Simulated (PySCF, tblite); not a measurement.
Isomers of C4H13Si2 (doublet state), one GFN2-xTB conformer each. Single-point energies are computed at B3LYP/pcH-1 (PySCF, gas phase, no added dispersion term), electronic only. GFN2-xTB treats the open shell by occupation alone, and not every SCF solution was tested for stability.

```csv
SMILES,GFN2-xTB relative energy (kcal/mol)
CC[SiH2][C@H](C)[SiH2],0.0
C[CH][SiH2][C@@H](C)[SiH3],7.7
```

Conformers: `[CH3:1][CH2:2][SiH2:3][C@H:4]([CH3:5])[SiH2:6]` (doublet state) with C1–C2–Si3–C4 51°, C2–Si3–C4–C5 176°, Si3–C4–Si6–H -171° and 61°; `[CH3:1][CH:2][SiH2:3][C@@H:4]([CH3:5])[SiH3:6]` (doublet state) with C1–C2–Si3–C4 -78°, C2–Si3–C4–C5 -64°.

**Question.** What does B3LYP/pcH-1 give for the same structures?

**Answer.** 
```csv
SMILES,B3LYP/pcH-1 E (Eh),B3LYP/pcH-1 (kcal/mol),GFN2-xTB (kcal/mol),point group
CC[SiH2][C@H](C)[SiH2],-739.23875,0.0,0.0,C1
C[CH][SiH2][C@@H](C)[SiH3],-739.22979,5.6,7.7,C1
```

Both levels put the same isomer lowest. 

**Question.** What happens when harmonic zero-point energies from GFN2-xTB frequencies are added?

**Answer.** 
```
                    SMILES  ZPE (kcal/mol)  electronic (kcal/mol)  with ZPE (kcal/mol)
    CC[SiH2][C@H](C)[SiH2]            94.9                    0.0                  0.0
C[CH][SiH2][C@@H](C)[SiH3]            91.5                    5.6                  2.2
```

The zero-point energies span 3.4 kcal/mol. The order is unchanged.

Wall time of the runs with 19 atoms in the input: PySCF (2 runs), 95 s to 1.8 min each. They ran on one thread of Arm Neoverse V1 or Arm Neoverse V2. The hosts were shared with other jobs, which can slow a run.
